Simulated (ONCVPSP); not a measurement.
**Before and after: ONCV potential for Ra**

Ra, optimised norm-conserving Vanderbilt (ONCV), made with ONCVPSP 4.0.1 (PBEsol, scalar-relativistic). Core [Xe] 4f14 5d10, reference 6s2 6p6 7s1.75 7p0.25. Waves: 6s+7s: rc 2.85 bohr, ncon 5, nbas 8, qcut 3.7 1/bohr, 3 projectors, debl 3.7 Ha; 6p+7p: rc 3.05 bohr, ncon 3, nbas 6, qcut 5.4 1/bohr, 3 projectors, debl 3 Ha; d scattering state at 0.34 Ha: rc 2.30 bohr, ncon 4, nbas 8, qcut 3.7 1/bohr, 3 projectors, debl 2.3 Ha; f scattering state at 0.19 Ha: rc 2.55 bohr, ncon 4, nbas 7, qcut 4.2 1/bohr, 2 projectors, debl 3.1 Ha. Local part: polynomial inside 2.10 bohr (lpopt 5, dvloc0 2 Ha). Core correction: Teter function, fcfact 1.75, rcfact 1.4.

In the d channel the program set the typed energies aside and used 0.050, 2.350, 4.650 Ha.

Change: p: rc 2.14.

Cutoffs: the cutoffs (Ha) at which the residual kinetic energy of the hardest occupied pseudo-wave falls to 1 and 0.1 mHa per electron; they do not see the model core or the augmentation charge, which bear on the density cutoff. Errors are all-electron minus pseudo energies relative to the spin-unpolarised reference configuration.

Predict the effect on cutoff, ghosts and configuration errors.

The potential gets harder (6.4 Ha and 16 Ha → 10 Ha and 16 Ha); both files keep a bound ghost (d); of the 4 tests that both files solve, the error grows in 1 and shrinks in 0 by more than 15 % and 0.3 meV (median size 0.8 → 0.8 meV). A smaller radius makes the pseudo-wave follow the all-electron one further in, where it bends more sharply, so more plane waves are needed.

```tsv
quantity	base	changed
cutoff, loose	6.4 Ha	10 Ha
cutoff, tight	16 Ha	16 Ha
loose cutoff by channel	s 6.2 Ha, p 6.4 Ha	s 6.2 Ha, p 10 Ha
bound ghosts	d	d
GHOST(+) flags under 300 eV	s at 139.0 eV	s at 139.0 eV
error for 6s2 6p6 7s2 7p0, meV [ΔE -0.58 eV]	-0.1	-0.1
error for 6s2 6p6 7s1 7p0, meV [ΔE 4.89 eV]	-1.1	-1.2
error for 6s2 6p6 7s0 7p0, meV [ΔE 14.96 eV]	-4.7	-5.8
error for 6s2 6p6 7s1.5 7p0, meV [ΔE 1.60 eV]	-0.4	-0.4
s: phases at 2.90 bohr within 0.05 rad from the reference energy up to (Ha; the scan ends near 5)	4.9	4.9
d: phases at 2.34 bohr within 0.05 rad from the reference energy up to (Ha; the scan ends near 5)	to the end of the scan	to the end of the scan
f: phases at 2.59 bohr within 0.05 rad from the reference energy up to (Ha; the scan ends near 5)	1.0	1.0
rms error of d²Exc/dni dnj with the model core, mHa	1.30	1.29
```

Base: The cutoffs count occupied waves only; projector 3 of the d channel, the hardest unoccupied one, needs 67 Ha at the loose tolerance. Changed file: The cutoffs count occupied waves only; projector 3 of the d channel, the hardest unoccupied one, needs 67 Ha at the loose tolerance. A true bound ghost makes a file unfit for plane-wave use even where its test errors are small: the radial tests pick states by their node count and pass the ghost by.

Run times: of two timed runs behind this, the shorter needed 10 s of wall time and the longer 11 s, on one thread (processor not recorded).
